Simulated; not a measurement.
All-electron atom: Am+ in [Rn] 5f7 7s1. Method: scalar-relativistic Kohn-Sham, BP86, spin-polarised, spherical densities, finite nucleus; open shells are filled with parallel spins first (spin-orbit coupling, left out, can overturn this in heavy ions); Fermi nuclear charge, rms radius 5.9048 fm; computed with a radial shooting solver on a logarithmic mesh with Libxc functionals.

X-ray form factor f0, the Fourier transform of the density (f0(0) = 94):

| sin(theta)/lambda (1/angstrom) | f0 (electrons) |
|---|---|
| 0.05 | 92.730 |
| 0.1 | 89.429 |
| 0.15 | 85.062 |
| 0.2 | 80.341 |
| 0.25 | 75.658 |
| 0.3 | 71.229 |
| 0.4 | 63.483 |
| 0.5 | 57.141 |
| 0.6 | 51.833 |
| 0.8 | 43.328 |
| 1 | 36.867 |
| 1.25 | 30.640 |
| 1.5 | 25.644 |
| 2 | 18.524 |

Cost: the calculation behind this needed 0.37 s on one thread (processor not recorded).
